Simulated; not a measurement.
Gas-phase electronic energies from the program, PBE0-D4/def2-TZVP geometries. CCSD(T)/CBS adds triple-zeta CCSD(T) − MP2 to the extrapolated MP2 energy (def2 sets, frozen cores). This one scheme is used for every species. Functionals use def2-TZVPP. B3LYP here is the variant with VWN-RPA as its local correlation; programs differ in this. One conformer a species, not always the lowest.

`CC[SiH](F)[SiH3]` → `CC[SiH2]F` + `[SiH2]`  (silylene loss)

Is it downhill or uphill in electronic energy at CCSD(T)/CBS, and by how much? (Estimate.)

Computed: Uphill: ΔE = +228.9 kJ/mol.

What do these levels give: BLYP-D4, PBE0-D4, B3LYP-D4, BHLYP-D4, B2PLYP, PBE, MP2/def2-SVP, HF/def2-TZVPP, CCSD(T)/def2-TZVPP, SCS-MP2/def2-QZVPP, HF/CBS(def2), CCSD/CBS(def2)? (Estimate.)

The calculation gave: BLYP-D4 220.4, PBE0-D4 250.2, B3LYP-D4 227.5, BHLYP-D4 232.5, B2PLYP 222.3, PBE 238.1, MP2/def2-SVP 226.9, HF/def2-TZVPP 200.9, CCSD(T)/def2-TZVPP 221.9, SCS-MP2/def2-QZVPP 226.9, HF/CBS(def2) 201.0, CCSD/CBS(def2) 223.3 kJ/mol.

Largest T1 diagnostic among the species: 0.014.

From PBE to PBE0 (25 % exact exchange), in def2-TZVPP and without D4, ΔE moves by +4.7 kJ/mol. At CCSD(T), def2-SVP lies −17.4 kJ/mol from the extrapolated value and def2-TZVPP −7.0 kJ/mol. Leaving LDA and LC-ωPBE aside and taking each functional with its dispersion term where it has one, the values, not all of them listed here, spread over 33.6 kJ/mol, from BLYP-D4 to r2SCAN-D4. LDA lies +31.7 kJ/mol from PBE without D4.

Wall-clock times of runs on species here (3 to 14 atoms): BLYP-D4/def2-TZVPP single point (3 runs), 0.25 to 2.9 s each on 2 to 4 threads; PBE0-D4/def2-TZVP vibrational analysis (3 runs), 0.9 s to 4.4 min each on 2 to 4 threads, plus one NVIDIA H100 GPU for one of the runs. They ran on AMD EPYC 7R13 or Intel Xeon Platinum 8175M (where recorded). Some hosts and some GPUs were shared, and the program was a development build.
